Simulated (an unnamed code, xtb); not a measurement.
PBE against B3LYP (VWN5) for CH4F2Si (SMILES C[SiH](F)F), multiplicity 1. Each level is taken at its own relaxed geometries (xtb for GFN2-xTB; the unnamed code for the rest; where no basis is named, def2-TZVP; correlated levels with the program's default frozen cores; DFT functionals carry a dispersion term only where D3 is named).

The structure compared is the lowest at B3LYP (VWN5) among those that both levels reach and that pass the checks made (modes over 15 cm⁻¹, clear bonding, no singlet with degenerate open orbitals and, where defined, T1 under 0.022 for singlets or 0.03 for open shells and <S²> within 0.1 of the pure value). Its geometry at B3LYP (VWN5):

```xyz
8

C      0.9888     0.0441    -0.0618
Si    -0.8555    -0.0204     0.0040
F     -1.3347    -1.5095     0.3279
F     -1.3886     0.9044     1.1923
H      1.4245    -0.2862     0.8837
H      1.3318     1.0626    -0.2585
H      1.3687    -0.6016    -0.8569
H     -1.5350     0.4066    -1.2308
```
Charge 0, spin multiplicity 1.

```json
[
 {"quantity": "Cs saddle (mode on H atoms) above the Cs minimum (kcal/mol)", "GFN2-xTB": "0.4", "PBE": "1.1", "B3LYP (VWN5)": "1.1", "MP2": "1.3", "PBE − B3LYP (VWN5)": "-0.1"},
 {"quantity": "mean C–H bond (Å)", "GFN2-xTB": "1.087", "PBE": "1.100", "B3LYP (VWN5)": "1.092", "MP2": "1.091", "PBE − B3LYP (VWN5)": "+0.007"},
 {"quantity": "mean C–Si bond (Å)", "GFN2-xTB": "1.882", "PBE": "1.852", "B3LYP (VWN5)": "1.847", "MP2": "1.842", "PBE − B3LYP (VWN5)": "+0.005"},
 {"quantity": "mean F–Si bond (Å)", "GFN2-xTB": "1.601", "PBE": "1.610", "B3LYP (VWN5)": "1.597", "MP2": "1.594", "PBE − B3LYP (VWN5)": "+0.013"},
 {"quantity": "mean Si–H bond (Å)", "GFN2-xTB": "1.443", "PBE": "1.487", "B3LYP (VWN5)": "1.473", "MP2": "1.469", "PBE − B3LYP (VWN5)": "+0.014"},
 {"quantity": "highest mode (cm⁻¹)", "GFN2-xTB": "3050", "PBE": "3064", "B3LYP (VWN5)": "3108", "MP2": "3175", "PBE − B3LYP (VWN5)": "-44"},
 {"quantity": "harmonic zero-point energy (kcal/mol)", "GFN2-xTB": "31.47", "PBE": "31.29", "B3LYP (VWN5)": "32.18", "MP2": "32.71", "PBE − B3LYP (VWN5)": "-0.89"}
]
```

Energy differences are electronic, without zero-point terms. The ab initio and DFT runs are restricted. MP2 started from a stationary point reached with B3LYP (VWN5)/def2-TZVP. Only some starts were tried; other isomers or loose complexes may lie lower. Modes are matched by rank, not by symmetry. 

B3LYP (VWN5) is itself an approximate functional, so these are differences between two approximations. Differences are taken before rounding.
Bonds are judged by distance (1.2 times the sum of covalent radii, 1.32 for bridging hydrogen, 1.5 where pieces are held stiffly; atoms across a flat four-ring of two O, N, S or halogen bridges, and doubly bridged s-block atoms, are not joined).
